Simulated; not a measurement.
Results at the PBE0-D4/def2-TZVP geometry: LUMO energy (B3LYP/def2-TZVPP) -2.61 eV; LUMO energy (PBE/def2-TZVPP) -3.16 eV; ideal-gas entropy at 298 K and 1 bar (rigid rotor, harmonic PBE0-D4/def2-TZVP) 352 J/(mol·K).

Which molecule gave them?
A. `FC1=C(Cl)B1`
B. `C/C=C/O`
C. `C[BH][AlH2]`
D. `[AlH2][InH][Cl]`

D. The others give `C[BH][AlH2]`: -1.90, -2.69, 310; `C/C=C/O`: 0.74, -0.01, 289; `FC1=C(Cl)B1`: -0.64, -1.42, 300.

B3LYP here is the variant with VWN-RPA as its local correlation; programs differ in this.

Wall-clock times of runs on species here: PBE0-D4/def2-TZVP vibrational analysis (4 runs), 33 s to 1.7 min each. They ran on 2 threads of various AMD EPYC, Arm Neoverse and Intel Xeon processors. Shared hosts; development build.
